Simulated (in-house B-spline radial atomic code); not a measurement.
## The californium ion Cf⁶⁺: [Rn] 5f6

Method: Dirac-Kohn-Sham PW91, spherical fractional occupations, Fermi nucleus of rms radius 5.84348 fm. Calculated with a B-spline radial code for spherical atoms.

Screening seen three ways: the hydrogenic charge with the same mean radius, Z_r = [3n² - l(l+1)]/(2<r>), the one with the same energy, Z_e = n√(-2ε), and Slater's rules. Values are occupation-weighted means over j. An effective charge above Z reflects the relativistic contraction of the inner shells.

```tsv
shell	electrons	ε (eV)	<r> (bohr)	Z_r	Z_e	Slater
1s	2	-135200	0.0124	120.94	99.69	97.70
2s	2	-25948	0.05117	117.27	87.34	93.85
2p	6	-21605	0.04839	103.33	79.70	93.85
3s	2	-6745.9	0.1336	101.03	66.80	86.75
3p	6	-5535.3	0.1382	90.47	60.51	86.75
3d	10	-4364.4	0.1278	82.15	53.73	76.85
4s	2	-1844.4	0.2887	83.13	46.57	70.25
4p	6	-1443	0.3112	73.91	41.19	70.25
4d	10	-1010.7	0.3248	64.66	34.48	58.85
4f	14	-600.88	0.316	56.96	26.58	47.45
5s	2	-486.73	0.5889	63.68	29.91	40.35
5p	6	-356.27	0.6595	55.34	25.59	40.35
5d	10	-211.3	0.7645	45.13	19.70	26.85
6s	2	-132.91	1.237	43.66	18.75	15.15
6p	6	-97.608	1.46	36.29	16.07	15.15
5f	6	-84.335	1.016	31.00	12.45	18.25
```

The least bound orbital is 5f7/2 at -83.44 eV, while the most diffuse is 6p3/2 (<r> = 1.521 bohr against 1.025 bohr): energy order and size order differ.

Spin-orbit splittings of the orbital energies (j = l + 1/2 above j = l - 1/2 when positive): 2p 5267 eV, 3p 1233 eV, 3d 240.6 eV, 4p 331.9 eV, 4d 59.58 eV, 4f 16.34 eV, 5p 85.08 eV, 5d 12.88 eV, 6p 17.02 eV, 5f 2.082 eV.

For the 1s electron the small component carries 14.8 % of the norm, the zero-frequency Breit interaction raises the level by 639.8 eV, self-energy by 455.7 eV, and vacuum polarisation lowers it by 125.3 eV.

Run time: the run behind this took 3.9 s (wall time) on one thread (processor not recorded).
